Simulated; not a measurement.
Values are calculated unless marked as measured or tabulated.
Rn4+, configuration [Hg] 6p1.75 7p0.25 (fractional occupations, a model configuration).

Code: a radial shooting solver on a logarithmic mesh with Libxc functionals. Model: scalar-relativistic Kohn-Sham, PBE, spin-polarised, spherical densities, finite nucleus; open shells are filled with parallel spins first (spin-orbit coupling, left out, can overturn this in heavy ions); Fermi nuclear charge, rms radius 5.6915 fm.

Energy parts (Ry):
part                        energy
total                  -47086.9237
kinetic                 53955.7580
electron-nucleus      -117832.8820
Hartree                 17626.1973
exchange-correlation     -835.9970

Orbitals (lengths in bohr, moments of r in powers of bohr; <r^-3> diverges for s and p1/2):
orbital  occ.  eigenvalue (Ry)  <r^-3>
1s up       1        -7246.800       -
1s down     1        -7246.796       -
2s up       1        -1322.499       -
2s down     1        -1322.497       -
2p up       3        -1122.434   35850
2p down     3        -1122.431   35840
3s up       1        -326.8763       -
3s down     1        -326.8738       -
3p up       3        -270.2725    8469
3p down     3        -270.2697    8469
3d up       5        -215.9076   995.1
3d down     5        -215.9051   995.1
4s up       1        -80.45860       -
4s down     1        -80.45449       -
4p up       3        -61.91547    2141
4p down     3        -61.91110    2141
4d up       5        -41.50293   225.5
4d down     5        -41.49803   225.5
4f up       7        -19.25595   48.01
4f down     7        -19.25053   48.01
5s up       1        -18.11228       -
5s down     1        -18.10033       -
5p up       3        -12.69299   446.8
5p down     3        -12.68034   447.1
5d up       5         -6.67923   34.95
5d down     5         -6.65211   35.27
6s up       1         -4.67929       -
6s down     1         -4.56246       -
6p up    1.75         -3.41367   73.22
6p down     0         -3.28134   73.82
6d up       0         -2.06884   4.951
7s up       0         -1.95647       -
6d down     0         -1.94903   4.751
7p up    0.25         -1.55901   21.19

The highest occupied level is 7p up at -21.211 eV. The configuration is held as typed, so some empty levels lie below it. Summed over all electrons, <r^2> = 45.61 bohr^2, which gives a Langevin (diamagnetic) susceptibility term of -36.1 x 10^-6 cm^3/mol. Spin moment in Bohr magnetons: 2. The spin density at the nucleus is -16.94 e/bohr^3 (1s -1.44, 2s 0.49, 3s 0.51, 4s 0.25, 5s 0.78, 6s -17.52). The density falls to 0.001 e/bohr^3 at r = 3.73 bohr.

Cost: the calculation behind this took 0.25 s (wall time) on one thread (processor not recorded).
